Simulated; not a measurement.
Reactions of `FC[SiH]1CC1`.

Computed with an electronic-structure code on PBE0-D4/def2-TZVP structures; ΔE is electronic, products minus reactants. CBS: MP2 limit from def2 TZ/QZ plus the TZ coupled-cluster correction, frozen cores. This one scheme is used for every species. DFT in def2-TZVPP. For Ge outer-core shells are correlated without core-valence functions, which leaves a few kJ/mol of doubt a bond. Scalar relativity is left out up to krypton. One conformer a species, not always the lowest.

```json
{"reaction": "`FC[SiH]1CC1` + `F[SiH2][SiH2]Cl` → `Cl[SiH]1CC1` + `FC[SiH2][SiH2]F`", "B2PLYP (eV)": "-0.01", "CCSD(T)/CBS(def2) (eV)": "-0.01"}
{"reaction": "`FC[SiH]1CC1` + `CSP` → `P[SiH]1CC1` + `CSCF`", "B2PLYP (eV)": "-0.08", "CCSD(T)/CBS(def2) (eV)": "-0.10"}
{"reaction": "`FC[SiH]1CC1` + `OC(F)(F)[SiH3]` → `F[SiH]1CC1` + `OC(F)([SiH3])CF`", "B2PLYP (eV)": "-1.57", "CCSD(T)/CBS(def2) (eV)": "-1.63"}
{"reaction": "`FC[SiH]1CC1` + `[NH2][GeH3]` → `[NH2][GeH2][CH2]F` + `C1C[SiH2]1`", "B2PLYP (eV)": "0.03", "CCSD(T)/CBS(def2) (eV)": "0.02"}
{"reaction": "`FC[SiH]1CC1` + `BCOC` → `BC[SiH]1CC1` + `COCF`", "B2PLYP (eV)": "-0.93", "CCSD(T)/CBS(def2) (eV)": "-0.98"}
{"reaction": "`FC[SiH]1CC1` + `BC` → `BC[SiH]1CC1` + fluoromethane", "B2PLYP (eV)": "-0.36", "CCSD(T)/CBS(def2) (eV)": "-0.43"}
{"reaction": "`FC[SiH]1CC1` + `[SiH3]N[SiH2]Cl` → `Cl[SiH2][SiH]1CC1` + `FCN[SiH3]`", "B2PLYP (eV)": "0.78", "CCSD(T)/CBS(def2) (eV)": "0.78"}
{"reaction": "`FC[SiH]1CC1` + `O[SiH2]O` → `O[SiH2]OCF` + `C1C[SiH2]1`", "B2PLYP (eV)": "0.29", "CCSD(T)/CBS(def2) (eV)": "0.33"}
```

Largest T1 diagnostic: 0.013, for `OC(F)(F)[SiH3]`.

Wall-clock times of runs on species here (5 to 14 atoms): PBE0-D4/def2-TZVPP single point (23 runs), 0.55 to 5.5 s each; PBE0-D4/def2-TZVP vibrational analysis (17 runs), 7.5 s to 4.2 min each. They ran on 2 to 4 threads of various AMD EPYC, Arm Neoverse and Intel Xeon processors (where recorded). Some hosts were shared, and the program was a development build.
